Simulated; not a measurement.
The numbers below are computed, except where a source is named.
Problem. Coulomb parameter of the 5f shell of the californium ion Cf2+ in the model configuration [Rn] 5f9 7s1, as a second difference U = [E(n + 0.5) + E(n - 0.5) - 2 E(n)] / (0.5)^2 with all orbitals relaxed. "Bare": the charge of the atom changes with n. "Screened": the 7s shell takes up the change at fixed total charge, which measures U(5f,5f) + U(7s,7s) - 2 U(5f,7s). Level of theory: Dirac Kohn-Sham, PBE, spin-unpolarised, spherical densities, point nucleus; open shells are shared between the two j in proportion to 2j + 1 (a radial shooting solver on a logarithmic mesh with Libxc functionals). Estimate both.

Solution. U(bare) = 14.330 eV, U(screened by 7s) = 4.325 eV.

Run times: 5 timed runs behind this needed 0.24 to 0.25 s of wall time each (median 0.25 s), on one thread (processor not recorded).
